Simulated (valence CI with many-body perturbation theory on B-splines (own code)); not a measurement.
## Th57+: what the settings do

Calculated by valence CI with perturbative core correlation (CI+MBPT): five valence electrons over a frozen Dirac-Fock core [Ar] 3d10, a basis of 6 s, 6 p, 5 d, 3 f, 1 g functions for each j, with the one-electron correlation potential Σ1, the two-electron term Σ2, the three-electron term Σ3, Breit, model QED; selected CI, second order for the rest, scaled by the run's own slope (own B-spline code, finite nucleus).

No measured spectrum was set against this ion. As an estimate, large intervals hold to a few tenths of a per cent, small ones and those within an open d or f shell to about a per cent. Among the levels kept, up to 390 cm⁻¹ of a level comes from second order outside the variational space, and about a tenth of that is noise between levels of different J, which matters for small intervals.

The reference run has the lowest level (4s^2 4p1/2^2 4p3/2) J=3/2 and an ionisation energy of 3595.54 eV. Its largest variational space holds 9997 state functions.

Levels are named by their leading jj configuration (3d3/2^4 stands for four electrons in 3d with j = 3/2), which in mixed levels can hold well under half, so a name can repeat and another be missing. Letters in brackets count levels of one name in rising energy.

| Level | Reference (cm⁻¹) | Shift (cm⁻¹) |
| --- | --- | --- |
| (4s^2 4p1/2^2 4d3/2) J=3/2 | 1714540 | +210 |
| (4s^2 4p1/2 4p3/2^2) J=3/2 | 2145390 | -52 |
| (4s^2 4p1/2 4p3/2^2) J=5/2 | 2202420 | -45 |
| (4s^2 4p1/2^2 4d5/2) J=5/2 | 2248440 | +199 |
| (4s^2 4p1/2 4p3/2^2) J=1/2 | 2276410 | +18 |
| (4s 4p1/2^2 4p3/2^2) J=5/2 | 3298380 | -51 |
| (4s 4p1/2^2 4p3/2^2) J=1/2 | 3462020 | +19 |
| (4s 4p1/2^2 4p3/2^2) J=3/2 | 3477870 | -3.5 |
| (4s^2 4p1/2 4p3/2 4d3/2) J=5/2 [a] | 3848530 | +168 |
| (4s^2 4p1/2 4p3/2 4d3/2) J=3/2 [a] | 3857190 | +158 |
| (4s^2 4p1/2 4p3/2 4d3/2) J=1/2 [a] | 3857730 | +168 |
| (4s^2 4p1/2 4p3/2 4d3/2) J=7/2 | 3908530 | +182 |

The ionisation energy moves by -0.0073 eV.

Which of these changes was made?
A. highest l with Σ1, explicit Σ2 and valence Breit (higher l get mean screening factors) 3 → 2
B. logarithmic knot step 0.27 → 0.33
C. scale of Σ1 1 → 0
D. highest l with Σ1, explicit Σ2 and valence Breit (higher l get mean screening factors) 3 → 0

A. highest l with Σ1, explicit Σ2 and valence Breit (higher l get mean screening factors) 3 → 2.

Timing: 5 timed runs behind this took 40 to 61 s of wall time each (median 56 s), on one thread of Arm Neoverse N1. The hosts were shared with other jobs, which can slow a run.
